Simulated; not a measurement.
Reactions of `O=COCC1CO1`.

Computed with an electronic-structure code on PBE0-D4/def2-TZVP structures; ΔE is electronic, products minus reactants. CBS: MP2 limit from def2 TZ/QZ plus the TZ coupled-cluster correction, frozen cores. This one scheme is used for every species. For Ge, Se outer-core shells are correlated without core-valence functions, which leaves a few kJ/mol of doubt a bond. Scalar relativity is left out up to krypton. One conformer a species, not always the lowest.

```csv
reaction,MP2/CBS(def2) (kJ/mol),CCSD(T)/CBS(def2) (kJ/mol)
`O=COCC1CO1` + CH₃OH → `COCOC=O` + `C1CO1`,35,31
`O=COCC1CO1` + H₂Se → `[SeH]C1CO1` + `COC=O`,22,26
`O=COCC1CO1` + `BS` → `BSC=O` + `OCC1CO1`,39,43
`O=COCC1CO1` + NH₃ → `NCOC=O` + `C1CO1`,31,30
`O=COCC1CO1` + `[NH2][GeH3]` → `O=C[NH][GeH3]` + `OCC1CO1`,-21,-19
`O=COCC1CO1` + H₂S → `SC1CO1` + `COC=O`,21,25
`O=COCC1CO1` + HCl → `ClCC1CO1` + `O=CO`,-20,-15
```

Largest T1 diagnostic: 0.018, for `BSC=O`.

Wall times of runs on species here: PBE0-D4/def2-TZVP vibrational analysis (18 runs), 1.5 s to 3.2 min each. They ran on 2 to 4 threads of various AMD EPYC and Arm Neoverse processors (where recorded). Some shared hosts; development build.
